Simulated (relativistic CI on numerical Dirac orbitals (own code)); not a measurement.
**Bk³⁺: sensitivity of the levels to the model**

Base calculation: Dirac-Coulomb-Breit CI, orbitals from a KLI potential per configuration, a model potential for QED, valence Slater integrals scaled by 0.85, P86 correlation energy added to each configuration.

CI space (outside the closed core [Xe] 4f14 5d10 6s2): 5f⁸6p⁶, 5f⁷6p⁶7s, 5f⁹6p⁵, 5f⁷6p⁶8s. The list is cut by size and lacks configurations that can hold low levels.

Variants: (1) no correlation estimate; (2) Slater integrals left unscaled; (3) Breit term removed; (4) non-relativistic limit. Shifts of the energy above 5f⁸6p⁶ ⁷F6, in cm⁻¹, for the lowest level and the first level of each name with at least 55 % of one term (blank where a level changes its place among those of its configuration and J or its character, or is not in the variant):

```tsv
Level	Base	Δ(1)	Δ(2)	Δ(3)	Δ(4)
5f⁸6p⁶ ⁷F6	0.0	0.0	0.0	0.0	0.0
5f⁸6p⁶ ⁷F5	4844.1	-0.4	-252.8	+247.0	-4844.1
5f⁸6p⁶ ⁷F3	7406.9	+0.2	+47.6	+231.4	-7406.9
5f⁸6p⁶ ⁷F2	7848.9	+0.9	+380.6	+115.7	-7848.9
5f⁸6p⁶ ⁷F1	9397.3	+0.3	+39.8	+289.7	-9397.3
5f⁸6p⁶ ⁷F0	9675.8	+0.3	+111.9	+268.8	-9675.8
5f⁸6p⁶ ⁵L10	19920.9	-0.3	+3038.5	+296.4	-40.5
5f⁸6p⁶ ⁵L9	22964.2	+0.1	+2996.2	+369.9	-3083.7
5f⁸6p⁶ ⁵G2	23846.1	+2.5	+3035.9	+197.6	-3468.3
5f⁸6p⁶ ⁵H3	31567.4	+2.1	+3089.2	+537.5	
5f⁸6p⁶ ³O11	35834.0	-0.4	+4694.7	+636.4	-2862.8
5f⁸6p⁶ ³O12	35900.6	-0.6	+4681.2	+708.3	-2929.4
5f⁸6p⁶ ⁵D0	37602.9	+4.0	+4585.7	+326.2
```

For a near-neutral ion this model can misplace configurations by up to about 10,000 cm⁻¹ (more where the count of f electrons changes) and terms by 10 to 25 % of their spread. Rates follow the energies as ν³ (E1, M1) or ν⁵ (E2), so they and the lifetimes can be off by large factors. The fine structure of a lone outer electron comes out too small, for d and f at times inverted, and misplaced configurations move strength between like terms.

Ionisation energy from the two ground configurations alone: base 35.43 eV; no correlation estimate 33.92 eV; Slater integrals left unscaled 34.94 eV; Breit term removed 35.33 eV. The NIST ASD value (semi-empirical) is 36 eV.

LS names give the leading component of a level, which can be under half, so a name can repeat, a term be missing and a line seem to break the LS rules.

Cost: 5 timed runs behind this took 2.3 to 3.2 s of wall time each (median 3.1 s), on one thread (processor not recorded).
